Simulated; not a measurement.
Species: Cu7+. Configuration: [Ar] 3d4 (the NIST ground configuration). All-electron calculation, scalar-relativistic Kohn-Sham, PBE, spin-polarised, spherical densities, point nucleus; open shells are filled with parallel spins first. Program: a radial shooting solver on a logarithmic mesh with Libxc functionals.

Unscreened Slater integrals over Kohn-Sham orbitals (eV). They are taken over the spin-up orbitals. Empty in this configuration: 4s.

integral     value
F0(3d,3d)   35.715
F2(3d,3d)   17.506
F4(3d,3d)   11.103
F0(3d,3p)   35.535
F2(3d,3p)   17.330
G1(3d,3p)   20.794
G3(3d,3p)   13.048
F0(3d,3s)   35.864
G2(3d,3s)   16.008
F0(3d,2p)   47.575
F2(3d,2p)   10.797
G1(3d,2p)   8.6142
G3(3d,2p)   4.9089
F0(3d,4s)   19.299
G2(3d,4s)   1.9891
F0(3p,3p)   35.722
F2(3p,3p)   18.042
F0(3p,3s)   36.018
G1(3p,3s)   23.908
F0(3p,2p)   48.122
F2(3p,2p)   10.228
G0(3p,2p)   4.0224
G2(3p,2p)   4.2577
F0(3p,4s)   19.328
G1(3p,4s)   1.7473
F0(3s,3s)   36.360
F0(3s,2p)   48.157
G1(3s,2p)   4.1911
F0(3s,4s)   19.377
G0(3s,4s)   1.2941
F0(2p,2p)   120.27
F2(2p,2p)   56.734
F0(2p,4s)   21.598
G1(2p,4s)  0.81212
F0(4s,4s)   15.461

Derived for the open shells (J is the average intra-shell exchange parameter used in DFT+U). 3d: Racah B = F2/49 - 5 F4/441 = 0.2314 eV, C = 35 F4/441 = 0.8812 eV, C/B = 3.81, F4/F2 = 0.634, J = (F2 + F4)/14 = 2.043 eV.

Timing: the calculation behind this took 0.22 s of wall time on one thread (processor not recorded).
